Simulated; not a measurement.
Values are calculated unless marked as measured or tabulated.
The scandium ion Sc+, configuration [Ar] 3d1 4s1. Code: a radial shooting solver on a logarithmic mesh with Libxc functionals. Model: scalar-relativistic Kohn-Sham, BP86, spin-polarised, spherical densities, finite nucleus; open shells are filled with parallel spins first; Fermi nuclear charge, rms radius 3.5459 fm.

Radial electron density D(r) = 4 pi r^2 rho(r):

r (bohr)  D(r) (e/bohr)  spin D(r)
0.003103         0.7056   0.000353
0.004072          1.159   0.000580
0.005303          1.855   0.000926
0.006905          2.922    0.00146
0.009063          4.569    0.00226
0.0118            6.863    0.00337
0.01549           10.07    0.00487
0.02017           13.95    0.00656
0.02627           18.24    0.00816
0.03448           22.27    0.00899
0.04489           24.60    0.00803
0.05845           24.40    0.00464
0.07673           21.73  -0.000623
0.09991           18.86   -0.00385
0.1301            18.73   0.000627
0.1708            22.41     0.0171
0.2223            26.09     0.0407
0.2919            24.30     0.0680
0.38              16.49      0.117
0.4948            8.890      0.230
0.6495            7.061      0.419
0.8458            8.740      0.561
1.101             8.240      0.558
1.446             4.911      0.495
1.882             2.069      0.513
2.451            0.8769      0.558
3.217            0.4975      0.465
4.189            0.2402      0.239
5.499           0.06061     0.0606
7.16           0.007212    0.00721
9.323         0.0003428   0.000343

D(r) has 3 maxima, at r = 0.0502, 0.239, 0.931 bohr, and minima at 0.115, 0.609 bohr, inside which lie 2.14, 10.38 electrons.

Cost: the run behind this took 0.23 s (wall time) on one thread (processor not recorded).
